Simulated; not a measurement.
Initial-state core-level shifts of the curium ion Cm2+ when its valence configuration changes from [Rn] 5f8. All-electron calculation, scalar-relativistic Kohn-Sham, PBE, spin-polarised, spherical densities, finite nucleus; open shells are filled with parallel spins first (spin-orbit coupling, left out, can overturn this in heavy ions); Fermi nuclear charge, rms radius 5.8153 fm. Program: a radial shooting solver on a logarithmic mesh with Libxc functionals. Shifts are changes of the shell-averaged eigenvalues in eV (positive: less bound); the change of the density at the nucleus, which sets a Mossbauer isomer shift, is in e/bohr^3, on a base of 9.65e+06.

| valence | 3p | 5p | 6s | 6p | density at nucleus |
|---|---|---|---|---|---|
| 5f7 6d1 | -5.113 | -4.889 | -3.189 | -2.434 | +106.5 |
| 5f7 7s1 | -6.773 | -6.552 | -4.921 | -4.022 | +449.4 |
| 5f6 6d1 7s1 | -12.858 | -12.270 | -8.517 | -6.715 | +612.3 |
| 5f6 6d2 | -11.050 | -10.473 | -6.692 | -5.050 | +238.3 |
| 5f6 6d1.5 7s0.5 | -11.946 | -11.365 | -7.599 | -5.879 | +422.7 |
| 5f7.5 7p0.5 | -4.007 | -3.920 | -3.176 | -2.718 | +56.3 |
| 5f7.5 7s0.5 | -3.271 | -3.179 | -2.419 | -1.985 | +212.1 |

Run times: 8 timed runs behind this needed 0.32 to 0.36 s of wall time each (median 0.33 s), on one thread (processor not recorded).
